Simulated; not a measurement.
Q: Coulomb parameter of the 4d shell of the molybdenum ion Mo+ in the model configuration [Kr] 4d4 5p1, as a second difference U = [E(n + 1) + E(n - 1) - 2 E(n)] / (1)^2 with all orbitals relaxed. "Bare": the charge of the atom changes with n. "Screened": the 5p shell takes up the change at fixed total charge, which measures U(4d,4d) + U(5p,5p) - 2 U(4d,5p). Calculated with a radial shooting solver on a logarithmic mesh with Libxc functionals: scalar-relativistic Kohn-Sham, LDA (Slater exchange, Perdew-Wang correlation), spin-unpolarised, spherical densities, finite nucleus; Fermi nuclear charge, rms radius 4.4091 fm. Estimate both.

A: U(bare) = 9.957 eV, U(screened by 5p) = 2.150 eV, against the Slater integral F0(4d,4d) = 13.945 eV with frozen orbitals.

Time and hardware: 5 timed runs behind this took 0.09 to 0.1 s of wall time each (median 0.1 s), on one thread (processor not recorded).
